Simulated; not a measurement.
Rg9+, configuration [Rn] 5f(5/2: 5, 7/2: 8) 6d(3/2: 3, 5/2: 0) (not the ground configuration). Method: Dirac Kohn-Sham, relativistic LDA (MacDonald-Vosko exchange, VWN5 correlation), spin-unpolarised, spherical densities, finite nucleus; Fermi nuclear charge, rms radius 6.05 fm (estimated from 0.836 A^(1/3) + 0.57 fm); computed with a radial shooting solver on a logarithmic mesh with Libxc functionals.

Radial electron density D(r) = 4 pi r^2 rho(r):

```
   r/bohr * D(r) (the largest magnitude, 227, reaches the edge; | marks zero)
 0.001257 |                    *
 0.001452 |                       *
 0.001676 |                          *
 0.001952 |                             *
 0.002254 |                                 *
 0.002603 |                                    *
 0.003006 |                                       *
   0.0035 |                                          *
 0.004042 |                                             *
 0.004668 |                                              *
  0.00539 |                                               *
 0.006275 |                                               *
 0.007247 |                                              *
  0.00837 |                                             *
 0.009666 |                                           *
  0.01125 |                                         *
    0.013 |                                       *
  0.01501 |                                        *
  0.01733 |                                         *
  0.02018 |                                             *
   0.0233 |                                                 *
  0.02691 |                                                    *
  0.03108 |                                                     *
  0.03618 |                                                    *
  0.04179 |                                                 *
  0.04826 |                                             *
  0.05574 |                                            *
  0.06489 |                                              *
  0.07494 |                                                   *
  0.08654 |                                                      *
  0.09995 |                                                     *
   0.1164 |                                               *
   0.1344 |                                        *
   0.1552 |                                     *
   0.1792 |                                       *
   0.2086 |                                          *
    0.241 |                                        *
   0.2783 |                                *
   0.3214 |                       *
   0.3741 |                 *
   0.4321 |                *
    0.499 |                 *
   0.5763 |               *
   0.6709 |            *
   0.7748 |         *
   0.8948 |       *
    1.033 |     *
    1.203 |   *
    1.389 | *
    1.605 |*
    1.853 |*
    2.157 *
    2.491 *
    2.877 *
    3.323 *
    3.869 *
```

D(r) has 5 maxima, at r = 0.00579, 0.0313, 0.0908, 0.214, 0.487 bohr, and minima at 0.0137, 0.0553, 0.156, 0.425 bohr, inside which lie 2.24, 10.60, 30.35, 63.79 electrons.

Cost: the run behind this took 0.17 s of wall time on one thread (processor not recorded).
